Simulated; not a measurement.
Gas-phase electronic energies from the program, PBE0-D4/def2-TZVP geometries. CCSD(T)/CBS adds triple-zeta CCSD(T) − MP2 to the extrapolated MP2 energy (def2 sets, frozen cores). This one scheme is used for every species. One conformer a species, not always the lowest.

`CB(F)[SiH2]F` → `CBF` + `F[SiH]`  (silylene formation by 1,1-elimination)

| level | ΔE (eV) |
| --- | --- |
| HF/CBS(def2) | 1.61 |
| CCSD/CBS(def2) | 1.75 |

What does CCSD(T)/CBS give? (Best estimate.)

The calculation gave: +1.77 eV. The listed levels differ from it by -0.16, -0.02 eV.

Largest T1 diagnostic among the species: 0.015.

In def2-TZVPP, CCSD(T) changes the Hartree–Fock value by +0.10 eV (the triples alone add +0.03 eV) and MP2 changes it by +0.21 eV. From PBE to PBE0 (25 % exact exchange), in def2-TZVPP and without D4, ΔE moves by +0.10 eV.

CCSD(T)/CBS has its own doubt, a few kJ/mol and more with outer-core shells, so smaller differences from it don't rank the levels.

Wall-clock times of runs on species here: PBE0-D4/def2-TZVP vibrational analysis (2 runs), 3.7 to 48 s each. They ran on 2 threads of AMD EPYC 7R13 (where recorded). Some shared hosts; development build.
